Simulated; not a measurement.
Polarisabilities and homonuclear dispersion coefficients (atomic units). Calculated with a radial shooting solver on a logarithmic mesh with Libxc functionals: non-relativistic Kohn-Sham, LDA (Slater exchange, Perdew-Wang correlation), spin-unpolarised, spherical densities, point nucleus. Response by self-consistent Sternheimer equations with the Hartree and adiabatic LDA kernel. For heavy and open-shell atoms this level of theory can miss by tens of per cent. "Uncoupled" leaves out the induced potential. Quadrupole and octupole values are given only where no p, d or f shell is open. The Sternheimer factor gamma scales a distant field gradient at the nucleus by 1 - gamma.

species      configuration  alpha1 (bohr^3)  alpha1, uncoupled  alpha2 (bohr^5)  alpha3 (bohr^7)     C6     C8  Sternheimer gamma  recommended alpha1
Cr+               [Ar] 3d5            16.47              21.27                -                -  62.86      -                  -                   -
Rh            [Kr] 4d8 5s1            61.43              102.0                -                -  541.4      -                  -           66 +/- 10
Tl+                   [Hg]            29.37              59.59            175.9             1997  233.8   8019              -38.2                   -
Eu+           [Xe] 4f7 6s1            92.19              136.3                -                -  837.0      -                  -                   -
Hs+      [Rn] 5f14 6d5 7s2            54.19              114.8                -                -  591.1      -                  -                   -
Cd           [Kr] 4d10 5s2            52.80              100.4            527.6             9450  481.0  26610              -20.6            46 +/- 2

Recommended values: Schwerdtfeger and Nagle, table of static dipole polarisabilities (2023 update), measured or computed.

Beside tabulated values, note that relativity, absent from the non-relativistic runs, is large for the heavy elements, and spin-unpolarised runs miss the spin-polarisation part of the exchange energy of open shells.

Run times: 6 timed runs behind this took 0.36 to 1.3 s of wall time each (median 0.76 s), on one thread (processor not recorded).
